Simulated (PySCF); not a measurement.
H$_{9}$NSi$_{3}$, charge -1, doublet, at the geometry of the source list (a state made from the parent by changing its charge; the spin is typed, not shown lowest); M062X/6-31G, IEF-PCM(2-propanol) (PySCF).

The PySCF input:
```python
from pyscf import gto, scf, dft, solvent

mol = gto.M(
    atom='''
Si    0.29230000    1.64770000    0.46490000
N     0.02690000    0.03450000   -0.14420000
Si   -1.60490000   -0.50600000   -0.44410000
Si    1.31550000   -1.13740000   -0.04330000
H    -0.66410000    2.52910000   -0.19990000
H     0.09710000    1.69930000    1.91680000
H     1.66570000    2.01920000    0.13310000
H    -2.33710000    0.61480000   -1.02960000
H    -1.52860000   -1.62620000   -1.37800000
H    -2.24750000   -0.93120000    0.80470000
H     1.37310000   -1.73040000    1.29770000
H     1.04620000   -2.17180000   -1.03900000
H     2.56570000   -0.44170000   -0.33920000
''',
    basis='6-31g',
    charge=-1,
    spin=1,
    verbose=4,
)

mf = dft.UKS(mol)
mf.xc = 'm062x'
mf = mf.PCM()
mf.with_solvent.method = 'IEF-PCM'
mf.with_solvent.eps = 19.264
mf.with_solvent.vdw_scale = 1.1
mf.kernel()
```

Q: What does PySCF print? Leave out banner, timings and long lists.

A: 
```
PySCF version 2.14.0

[INPUT] verbose = 4
[INPUT] num. atoms = 13
[INPUT] num. electrons = 59
[INPUT] charge = -1
[INPUT] spin (= nelec alpha-beta = 2S) = 1
[INPUT] symmetry False subgroup None
[INPUT] Mole.unit = angstrom
[INPUT] Symbol           X                Y                Z      unit          X                Y                Z       unit  Magmom
[INPUT]  1 Si     0.292300000000   1.647700000000   0.464900000000 AA    0.552366946210   3.113701735446   0.878533675310 Bohr   0.0
[INPUT]  2 N      0.026900000000   0.034500000000  -0.144200000000 AA    0.050833632751   0.065195551297  -0.272498507162 Bohr   0.0
[INPUT]  3 Si    -1.604900000000  -0.506000000000  -0.444100000000 AA   -3.032821457314  -0.956201419030  -0.839227371919 Bohr   0.0
[INPUT]  4 Si     1.315500000000  -1.137400000000  -0.043300000000 AA    2.485934716865  -2.149374494080  -0.081825141194 Bohr   0.0
[INPUT]  5 H     -0.664100000000   2.529100000000  -0.199900000000 AA   -1.254967119324   4.779306341637  -0.377756252301 Bohr   0.0
[INPUT]  6 H      0.097100000000   1.699300000000   1.916800000000 AA    0.183492406695   3.211211603473   3.622227035566 Bohr   0.0
[INPUT]  7 H      1.665700000000   2.019200000000   0.133100000000 AA    3.147716805688   3.815734990722   0.251522547180 Bohr   0.0
[INPUT]  8 H     -2.337100000000   0.614800000000  -1.029600000000 AA   -4.416478925721   1.161803621383  -1.945662017852 Bohr   0.0
[INPUT]  9 H     -1.528600000000  -1.626200000000  -1.378000000000 AA   -2.888635354010  -3.073072623768  -2.604042599651 Bohr   0.0
[INPUT] 10 H     -2.247500000000  -0.931200000000   0.804700000000 AA   -4.247159464960  -1.759712967195   1.520662612438 Bohr   0.0
[INPUT] 11 H      1.373100000000  -1.730400000000   1.297700000000 AA    2.594782941640  -3.269982085947   2.452297591848 Bohr   0.0
[INPUT] 12 H      1.046200000000  -2.171800000000  -1.039000000000 AA    1.977031471520  -4.104107197330  -1.963425443423 Bohr   0.0
[INPUT] 13 H      2.565700000000  -0.441700000000  -0.339200000000 AA    4.848470317797  -0.834692029220  -0.640995101452 Bohr   0.0

nuclear repulsion = 293.094029385375
number of shells = 44
number of NR pGTOs = 196
number of NR cGTOs = 66
basis = 6-31g
ecp = {}

******** <class 'pyscf.solvent._attach_solvent.PCMUKS'> ********
method = PCMUKS
initial guess = minao
damping factor = 0
level_shift factor = 0
DIIS = <class 'pyscf.scf.diis.CDIIS'>
diis_start_cycle = 1
diis_space = 8
diis_damp = 0
SCF conv_tol = 1e-09
SCF conv_tol_grad = None
SCF max_cycles = 50
direct_scf = True
direct_scf_tol = 1e-13
number electrons alpha = 30  beta = 29
XC library pyscf.dft.libxc version 7.1.2
    S. Lehtola, C. Steigemann, M. J. T. Oliveira, and M. A. L. Marques,  SoftwareX 7, 1–5 (2018)
XC functionals = m062x
    Y. Zhao and D. G. Truhlar,  Theor. Chem. Acc. 120, 215 (2008)
    Y. Zhao and D. G. Truhlar,  Theor. Chem. Acc. 120, 215 (2008)
radial grids:
    Treutler-Ahlrichs [JCP 102, 346 (1995); DOI:10.1063/1.469408] (M4) radial grids

becke partition: Becke, JCP 88, 2547 (1988); DOI:10.1063/1.454033
pruning grids: <function nwchem_prune>
grids dens level: 3
symmetrized grids: False
atomic radii adjust function: <function treutler_atomic_radii_adjust>
small_rho_cutoff = 0
******** <class 'pyscf.solvent.pcm.PCM'> (In testing) ********

WARN: PCM is an experimental feature. It is still in testing.
Features and APIs may be changed in the future.

lebedev_order = 29 (302 grids per sphere)
eps = 19.264
frozen = False
Set gradient conv threshold to 3.16228e-05
tot grids = 159720
PCM E_diel = -0.00107109778452102
Solvent Energy = -0.00107109778452102
init E= -928.539078112065

PCM E_diel = -0.0755092905279874
Solvent Energy = -0.0755092905279874
cycle= 1 E= -928.325752837589  delta_E= 0.213  |g|= 0.328  |ddm|=  3.3
PCM E_diel = -0.0664436584234131
Solvent Energy = -0.0664436584234131
cycle= 2 E= -928.273632120397  delta_E= 0.0521  |g|= 0.479  |ddm|= 1.19
PCM E_diel = -0.0708193799889631
Solvent Energy = -0.0708193799889631
cycle= 3 E= -928.380063375082  delta_E= -0.106  |g|= 0.0128  |ddm|= 0.664
PCM E_diel = -0.0705958076170724
Solvent Energy = -0.0705958076170724
cycle= 4 E= -928.380266158767  delta_E= -0.000203  |g|= 0.00283  |ddm|= 0.0803
PCM E_diel = -0.0706714410529692
Solvent Energy = -0.0706714410529692
cycle= 5 E= -928.38028237965  delta_E= -1.62e-05  |g|= 0.00095  |ddm|= 0.0243
PCM E_diel = -0.0706662697624992
Solvent Energy = -0.0706662697624992
cycle= 6 E= -928.380286550521  delta_E= -4.17e-06  |g|= 0.000282  |ddm|= 0.0198
PCM E_diel = -0.0706710437400417
Solvent Energy = -0.0706710437400417
cycle= 7 E= -928.380287129225  delta_E= -5.79e-07  |g|= 7.14e-05  |ddm|= 0.00942
PCM E_diel = -0.0706702887915569
Solvent Energy = -0.0706702887915569
cycle= 8 E= -928.38028717548  delta_E= -4.63e-08  |g|= 2.49e-05  |ddm|= 0.0028
PCM E_diel = -0.0706698028226109
Solvent Energy = -0.0706698028226109
cycle= 9 E= -928.380287181504  delta_E= -6.02e-09  |g|= 6.83e-06  |ddm|= 0.00117
PCM E_diel = -0.0706696367991664
Solvent Energy = -0.0706696367991664
cycle= 10 E= -928.380287181895  delta_E= -3.91e-10  |g|= 3.15e-06  |ddm|= 0.000269
PCM E_diel = -0.0706696210954452
Solvent Energy = -0.0706696210954452
Extra cycle  E= -928.380287181983  delta_E= -8.78e-11  |g|= 2.56e-06  |ddm|= 9.71e-05
converged SCF energy = -928.380287181983  <S^2> = 0.75146176  2S+1 = 2.0014612
```
